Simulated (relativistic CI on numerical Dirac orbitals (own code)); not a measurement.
Level scheme of Hs98+

Computed by Dirac-Coulomb-Breit CI, separate exchange-only KLI orbitals for each configuration, QED by a radiative potential, unscaled Slater integrals (own radial code, finite nucleus).

CI space (outside the closed core 1s2): 2s2 2p6, 2s2 2p5 3s, 2s2 2p5 3p, 2s2 2p5 3d, 2s 2p6 3s, 2s2 2p5 4s, 2s 2p6 3p, 2s2 2p5 4p, 2s2 2p5 4d, 2s2 2p4 3s2, 2s 2p6 3d, 2s2 2p5 4f, 2s2 2p4 3s 3p, 2s2 2p5 5s, 2s2 2p4 3s 3d, 2s2 2p5 5p, 2s2 2p4 3p2, 2s2 2p5 5d, 2s2 2p5 5f, 2s2 2p5 5g, 2s2 2p4 3p 3d, 2s2 2p4 3d2, 2s 2p5 3s2, 2s 2p6 4s, 2s 2p6 4p, 2s 2p5 3s 3p, 2s 2p6 4d, 2s 2p6 4f, 2s 2p5 3s 3d, 2s 2p5 3p2, 2s 2p5 3p 3d, 2s 2p6 5s, 2s 2p6 5p, 2s 2p6 5d, 2s 2p6 5f, 2s 2p6 5g. Levels of other configurations are missing.

```csv
No.,Configuration,Term,J,E (10³ cm⁻¹),%,Next component (%),jj configuration (%)
1,2s2 2p6,1S,0,0,100,,closed (100)
2,2s2 2p5 3s,3P°,2,138640,100,,2p3/2^3 3s (100)
3,2s2 2p5 3s,1P°,1,138769,67,33 3P°,2p3/2^3 3s (100)
4,2s2 2p5 3p,3D,2,140859,50,33 1D,2p3/2^3 3p1/2 (100)
5,2s2 2p5 3p,3P,1,140875,50,30 3S,2p3/2^3 3p1/2 (100)
6,2s2 2p5 3p,3D,3,161338,100,,2p3/2^3 3p3/2 (100)
7,2s2 2p5 3p,1P,1,161357,56,37 3S,2p3/2^3 3p3/2 (100)
8,2s2 2p5 3p,3P,2,161535,67,33 1D,2p3/2^3 3p3/2 (100)
9,2s2 2p5 3p,1S,0,162350,65,35 3P,2p3/2^3 3p3/2 (100)
10,2s2 2p5 3d,3P°,0,163442,100,,2p3/2^3 3d3/2 (100)
11,2s2 2p5 3d,3F°,3,163489,53,40 1F°,2p3/2^3 3d3/2 (100)
12,2s2 2p5 3d,3P°,1,163547,57,38 3D°,2p3/2^3 3d3/2 (100)
13,2s2 2p5 3d,3D°,2,163644,54,19 1D°,2p3/2^3 3d3/2 (100)
14,2s2 2p5 3d,3F°,4,167393,100,,2p3/2^3 3d5/2 (100)
15,2s2 2p5 3d,1D°,2,167512,47,42 3P°,2p3/2^3 3d5/2 (100)
16,2s2 2p5 3d,3D°,3,167635,71,27 1F°,2p3/2^3 3d5/2 (100)
17,2s2 2p5 3d,1P°,1,167966,62,26 3P°,2p3/2^3 3d5/2 (100)
18,2s2 2p5 4s,3P°,2,208986,100,,2p3/2^3 4s (100)
19,2s2 2p5 4s,1P°,1,209027,67,33 3P°,2p3/2^3 4s (100)
20,2s2 2p5 4p,3D,2,209874,50,33 1D,2p3/2^3 4p1/2 (100)
21,2s2 2p5 4p,3P,1,209881,50,30 3S,2p3/2^3 4p1/2 (100)
22,2s2 2p5 3s,3P°,0,211094,100,,2p1/2 2p3/2^4 3s (100)
23,2s2 2p5 3s,3P°,1,211107,67,33 1P°,2p1/2 2p3/2^4 3s (100)
24,2s2 2p5 3p,3D,1,213146,74,22 1P,2p1/2 2p3/2^4 3p1/2 (100)
25,2s2 2p5 3p,3P,0,214005,65,34 1S,2p1/2 2p3/2^4 3p1/2 (99)
26,2s 2p6 3s,3S,1,218085,52,27 2s2 2p5 4p 1P,2s 3s (52)
27,2s2 2p5 4p,3D,3,218242,100,,2p3/2^3 4p3/2 (100)
28,2s2 2p5 4p,3P,2,218317,67,33 1D,2p3/2^3 4p3/2 (100)
29,2s 2p6 3s,3S,1,218402,48,29 2s2 2p5 4p 1P,2p3/2^3 4p3/2 (52)
30,2s2 2p5 4p,1S,0,218464,48,28 2s 2p6 3s 1S,2p3/2^3 4p3/2 (72)
31,2s 2p6 3s,1S,0,219012,72,18 2s2 2p5 4p 1S,2s 3s (72)
32,2s2 2p5 4d,3P°,0,219035,100,,2p3/2^3 4d3/2 (100)
33,2s2 2p5 4d,3F°,3,219054,53,40 1F°,2p3/2^3 4d3/2 (100)
34,2s2 2p5 4d,3P°,1,219073,57,38 3D°,2p3/2^3 4d3/2 (100)
35,2s2 2p5 4d,3D°,2,219111,54,19 1D°,2p3/2^3 4d3/2 (100)
36,2s 2p6 3p,3P°,1,220457,66,33 1P°,2s 3p1/2 (100)
37,2s 2p6 3p,3P°,0,220510,100,,2s 3p1/2 (100)
38,2s2 2p5 4d,3F°,4,220743,100,,2p3/2^3 4d5/2 (100)
39,2s2 2p5 4d,1D°,2,220787,47,42 3P°,2p3/2^3 4d5/2 (100)
40,2s2 2p5 4d,3D°,3,220834,71,27 1F°,2p3/2^3 4d5/2 (100)
41,2s2 2p5 4d,1P°,1,220951,61,27 3P°,2p3/2^3 4d5/2 (100)
42,2s2 2p5 4f,3G,4,221137,53,43 1G,2p3/2^3 4f5/2 (100)
43,2s2 2p5 4f,3D,1,221146,100,,2p3/2^3 4f5/2 (100)
44,2s2 2p5 4f,3F,2,221175,50,42 3D,2p3/2^3 4f5/2 (100)
45,2s2 2p5 4f,3F,3,221188,50,23 1F,2p3/2^3 4f5/2 (100)
46,2s2 2p5 4f,3G,5,221899,100,,2p3/2^3 4f7/2 (100)
47,2s2 2p5 4f,1D,2,221929,58,36 3D,2p3/2^3 4f7/2 (100)
48,2s2 2p5 4f,1F,3,221937,43,41 3D,2p3/2^3 4f7/2 (100)
49,2s2 2p5 4f,3F,4,221949,72,23 1G,2p3/2^3 4f7/2 (100)
50,2s2 2p5 3p,3D,2,233855,50,33 1D,2p1/2 2p3/2^4 3p3/2 (100)
51,2s2 2p5 3p,3P,1,233878,50,29 3S,2p1/2 2p3/2^4 3p3/2 (100)
52,2s2 2p5 3d,3F°,2,236006,75,20 1D°,2p1/2 2p3/2^4 3d3/2 (100)
53,2s2 2p5 3d,3D°,1,236218,50,34 1P°,2p1/2 2p3/2^4 3d3/2 (100)
54,2s2 2p5 5s,3P°,2,239744,99,,2p3/2^3 5s (99)
55,2s2 2p5 5s,1P°,1,239769,67,33 3P°,2p3/2^3 5s (100)
56,2s2 2p5 3d,3P°,2,240010,47,35 3D°,2p1/2 2p3/2^4 3d5/2 (98)
57,2s2 2p5 3d,3F°,3,240036,44,33 1F°,2p1/2 2p3/2^4 3d5/2 (100)
58,2s2 2p5 5p,3D,2,240184,50,33 1D,2p3/2^3 5p1/2 (100)
59,2s2 2p5 5p,3P,1,240189,50,30 3S,2p3/2^3 5p1/2 (100)
60,2s 2p6 3p,3P°,2,241047,98,1 2s2 2p5 3d 3P°,2s 3p3/2 (98)
61,2s 2p6 3p,1P°,1,241140,67,33 3P°,2s 3p3/2 (100)
62,2s 2p6 3d,3D,1,243183,100,,2s 3d3/2 (100)
63,2s 2p6 3d,3D,2,243201,62,37 1D,2s 3d3/2 (100)
64,2s2 2p5 5p,3D,3,244365,100,,2p3/2^3 5p3/2 (100)
65,2s2 2p5 5p,1P,1,244371,56,37 3S,2p3/2^3 5p3/2 (100)
66,2s2 2p5 5p,3P,2,244402,67,33 1D,2p3/2^3 5p3/2 (100)
67,2s2 2p5 5p,1S,0,244526,67,33 3P,2p3/2^3 5p3/2 (100)
68,2s2 2p5 5d,3P°,0,244755,100,,2p3/2^3 5d3/2 (100)
69,2s2 2p5 5d,3F°,3,244761,53,40 1F°,2p3/2^3 5d3/2 (100)
70,2s2 2p5 5d,3P°,1,244772,57,38 3D°,2p3/2^3 5d3/2 (100)
```

Energies count from the lowest computed level; ° marks odd parity. Filled j subshells are mostly left out of the jj labels.

The mean weight of the leading LS term, summed over parents, in these 70 levels is 69 %, and that of the leading jj configuration (from the same eigenvectors) 98 %, so jj coupling describes them better and the LS labels are nominal.

At this charge energies of transitions that change n are usually good to better than 1 %, and those within a shell (Δn = 0) to a few per cent.

LS names give the leading component of a level, which can be under half, so a name can repeat, a term be missing and a line seem to break the LS rules.

Run time: the run behind this took 2.2 s of wall time on one thread (processor not recorded).
